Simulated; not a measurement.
A set of 12 reactions (redistribution), with CCSD(T)/CBS values in kJ/mol:

```
                                                                                         reaction      ΔE
      `C[NH][SnH]([Cl])[O]C` + `[F][Ga]([Cl])[Cl]` → `C[O][SnH]([F])[Cl]` + `C[NH][Ga]([Cl])[Cl]`   -34.6
                          `C=C[Si](O)(O)O` + `N[SiH2][AlH2]` → `N[Si](O)(O)O` + `C=C[SiH2][AlH2]`   -28.5
                                `C[SiH2]C(O)(F)F` + `CCN[SiH3]` → `CC[SiH2]C` + `OC(F)(F)N[SiH3]`   -64.9
                      `B[C](F)(Cl)[GeH3]` + `CS[SiH](F)Cl` → `F[SiH](Cl)[S][GeH3]` + `BC(C)(F)Cl`  -109.5
                               `C[SiH2][BH][ZnH]` + `B[SiH2]OC` → `B[SiH2]B[SiH2]C` + `C[O][ZnH]`    29.2
                    `BO[SiH](O)[SiH3]` + `CS[SiH2][GeH3]` → `O[SiH]([SiH3])[GeH3]` + `BO[SiH2]SC`    14.2
            `BO[SiH](O)[SiH3]` + `[SiH3][SiH2][InH2]` → `B[SiH2][InH2]` + `O[SiH]([SiH3])O[SiH3]`    41.0
`C#[C][Hf]([F])([Cl])[Cl]` + `[NH2][GeH2][NH2]` → `[NH2][Hf]([F])([Cl])[Cl]` + `C#[C][GeH2][NH2]`   -52.6
              `[NH2][Al]([Cl])[Br]` + `CO[SiH2]O[SiH3]` → `[SiH3][O][Al]([Cl])[Br]` + `CO[SiH2]N`     2.9
                                                    `C=C(O)B(O)O` + `BCO` → `OCB(O)O` + `BC(=C)O`   -14.9
                `[SeH][SiH2][TeH]` + `[NH2][AlH][GaH2]` → `[NH2][AlH][SiH2][TeH]` + `[GaH2][SeH]`   -52.1
                `C=[CH][AlH][CH3]` + `ClB[SiH]1C[SiH2]1` → `C=[CH][AlH][Cl]` + `CB[SiH]1C[SiH2]1`  -113.5
```

Computed with an electronic-structure code on PBE0-D4/def2-TZVP structures; ΔE is electronic, products minus reactants. CBS: MP2 limit from def2 TZ/QZ plus the TZ coupled-cluster correction, frozen cores. This one scheme is used for every species. Functionals use def2-TZVPP. B3LYP here is the variant with VWN-RPA as its local correlation; programs differ in this. def2 core potentials past Kr. For Br, Ga, Ge, Hf, In, Se, Sn, Te outer-core shells are correlated without core-valence functions, which leaves a few kJ/mol of doubt a bond. Scalar relativity is left out up to krypton. One conformer a species, not always the lowest. Close contacts that the SMILES don't draw, and that count in the energies: Cl···B 2.11 Å in `B[C](F)(Cl)[GeH3]`; Cl···B 2.08 Å in `BC(C)(F)Cl`; O···B 1.68 Å in `BCO`.

Give the mean, mean absolute and largest difference (level minus CCSD(T)/CBS, kJ/mol) for: r2SCAN-D4, B3LYP-D4, ωB97M-V, B2PLYP, r2SCAN, PBE0, B3LYP, HF/def2-TZVPP, MP2/def2-TZVPP, CCSD(T)/def2-TZVPP, HF/def2-QZVPP, MP2/def2-QZVPP, HF/CBS(def2), CCSD/CBS(def2). (Estimate.)

The program gave:
| level | mean | mean absolute | largest |
| --- | --- | --- | --- |
| r2SCAN-D4 | -2.0 | 3.2 | -8.3 |
| B3LYP-D4 | 1.7 | 2.8 | 8.8 |
| ωB97M-V | 1.4 | 2.9 | 8.6 |
| B2PLYP | 1.2 | 2.3 | 6.9 |
| r2SCAN | -1.9 | 3.0 | -7.3 |
| PBE0 | -0.4 | 2.4 | 7.9 |
| B3LYP | 2.1 | 4.1 | 12.0 |
| HF/def2-TZVPP | 5.3 | 12.4 | 42.1 |
| MP2/def2-TZVPP | -0.7 | 3.9 | 9.0 |
| CCSD(T)/def2-TZVPP | 1.0 | 2.3 | 8.2 |
| HF/def2-QZVPP | 5.0 | 12.2 | 40.4 |
| MP2/def2-QZVPP | -1.3 | 3.1 | -8.7 |
| HF/CBS(def2) | 4.9 | 12.2 | 40.2 |
| CCSD/CBS(def2) | 0.8 | 2.0 | 6.1 |

The largest T1 diagnostic in the set is 0.017, for `C[O][ZnH]` (customary mark 0.02).

CCSD(T)/CBS is a level of theory with its own doubt, and the functionals carry their triple-zeta basis error, so these figures describe this set and don't rank the functionals.

Wall-clock times of runs on species here (4 to 15 atoms): PBE0-D4/def2-TZVPP single point (47 runs), 0.95 to 15 s each on 2 to 4 threads, plus one NVIDIA H100 GPU for one of the runs; r2SCAN-D4/def2-TZVPP single point (47 runs), 1.3 to 18 s each on 2 to 4 threads, plus one NVIDIA H100 GPU for one of the runs; wB97M-V/def2-TZVPP single point (47 runs), 3.1 to 36 s each on 2 to 4 threads, plus one NVIDIA H100 GPU for one of the runs; CCSD(T)/def2-QZVPP single point (2 runs), 4.2 to 20 s each on one NVIDIA H100 GPU, with 2 threads; PBE0-D4/def2-TZVP relaxation (47 runs), 8 s to 2.4 min each on 2 to 4 threads, plus one NVIDIA H100 GPU for 3 of the runs; PBE0-D4/def2-TZVP vibrational analysis (33 runs), 30 s to 6.5 min each on 2 to 4 threads, plus one NVIDIA H100 GPU for one of the runs. They ran on various AMD EPYC, Arm Neoverse and Intel Xeon processors (where recorded). Some hosts and some GPUs were shared, so the times are rough. The program was a development build.
